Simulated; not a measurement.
Reactions of `C[B](F)[GeH3]`.

Computed with an electronic-structure code on PBE0-D4/def2-TZVP structures; ΔE is electronic, products minus reactants. CCSD(T)/CBS adds triple-zeta CCSD(T) − MP2 to the extrapolated MP2 energy (def2 sets, frozen cores). This one scheme is used for every species, atoms too. Double bonds are as drawn, so ΔE can hold a change between cis and trans. Functionals use def2-TZVPP. Open shells (•) are unrestricted, without spin–orbit coupling. Spin–orbit coupling would lower the free atoms: a little for B, C, F; clearly for Ge. For As, Ge outer-core shells are correlated without core-valence functions, so the limit isn't a true one: a few kJ/mol of doubt a bond, and 10 to 20 or more in all where bonds break to atoms. Scalar relativity is left out up to krypton. One conformer a species, not always the lowest.

```csv
reaction,ωB97X-V (kcal/mol),PBE-D4 (kcal/mol),ωB97M-V (kcal/mol),PBE0-D4 (kcal/mol),CCSD(T)/CBS(def2) (kcal/mol)
`C[B](F)[GeH3]` + `CN[SiH2]O` → `C[N]([GeH3])[SiH2]O` + `CBF`,-4.9,-2.0,-4.9,-3.0,-5.5
`C[B](F)[GeH3]` + `C=C(C)CS` → `C=C(C)B(C)F` + `S[CH2][GeH3]`,-8.6,-6.9,-9.3,-7.8,-9.2
`C[B](F)[GeH3]` → `CBF` + `[GeH2]`,38.5,38.5,35.0,39.8,37.5
`C[B](F)[GeH3]` + H₂O → `O[B](F)[GeH3]` + CH₄,-34.5,-33.7,-34.8,-33.8,-33.6
`C[B](F)[GeH3]` + H₂ → `C[BH][GeH3]` + H–F,31.2,31.4,31.6,30.0,29.4
`C[B](F)[GeH3]` + `O[AsH2]` → `O[AsH][GeH3]` + `CBF`,-10.7,-10.9,-11.2,-11.2,-10.8
`C[B](F)[GeH3]` + HCl → `C[B](Cl)[GeH3]` + H–F,11.8,9.9,11.6,9.8,9.5
`C[B](F)[GeH3]` → B• + C• + F• + Ge• + 6 H•,835.7,840.8,832.5,831.5,832.6
`C[B](F)[GeH3]` + `C/C=[CH]/[AlH2]` → `C[B]([AlH2])[GeH3]` + `C/C=C\F`,60.0,56.7,62.0,58.3,61.6
`C[B](F)[GeH3]` + H₂ → `CBF` + GeH₄,-8.9,-5.9,-8.7,-7.6,-7.7
```

Largest T1 diagnostic: 0.014, for B•.

Wall-clock times of runs on species here (2 to 14 atoms): PBE-D4/def2-TZVPP single point (22 runs), 0.1 to 4.6 s each on 2 to 4 threads, plus one NVIDIA H100 GPU for one of the runs; CCSD(T)/def2-TZVPP single point (22 runs), 0.1 s to 9.2 min each on 2 to 4 threads, plus one NVIDIA H100 GPU for one of the runs. They ran on various AMD EPYC, Arm Neoverse and Intel Xeon processors (where recorded). Some hosts and some GPUs were shared, so the times are rough. The program was a development build.
